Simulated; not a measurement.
Values are calculated unless marked as measured or tabulated.
Ca2+, 18 electrons, occupied as [Ne] 3s1 3p6 4s1 (not the ground configuration).

Code: a radial shooting solver on a logarithmic mesh with Libxc functionals. Model: Dirac Kohn-Sham, BLYP, spin-unpolarised, spherical densities, finite nucleus; Fermi nuclear charge, rms radius 3.4776 fm.

Energy parts (hartree):
| part | energy |
|---|---|
| total | -678.06911 |
| kinetic | 683.45322 |
| electron-nucleus | -1595.58565 |
| Hartree | 269.52034 |
| exchange-correlation | -35.45702 |

Orbitals (lengths in bohr, moments of r in powers of bohr; r(max) is where P^2 peaks):
orbital  occ.  eigenvalue (hartree)   r(max)  small-component weight
1s1/2       2             -146.1886  0.05027                5.11e-03
2s1/2       2             -16.19976   0.2999                8.57e-04
2p1/2       2             -13.37399   0.2450                8.37e-04
2p3/2       4             -13.23807   0.2470                8.29e-04
3s1/2       1              -2.57311   0.9799                1.77e-04
3p1/2       2              -1.86456    1.020                1.52e-04
3p3/2       4              -1.84887    1.025                1.50e-04
4s1/2       1              -0.63998    2.743                3.53e-05

The highest occupied level is 4s1/2 at -17.415 eV. The electron density at the nucleus is 6140 e/bohr^3. The density falls to 0.001 e/bohr^3 at r = 4.03 bohr.

Cost: the calculation behind this took 0.07 s (wall time) on one thread (processor not recorded).
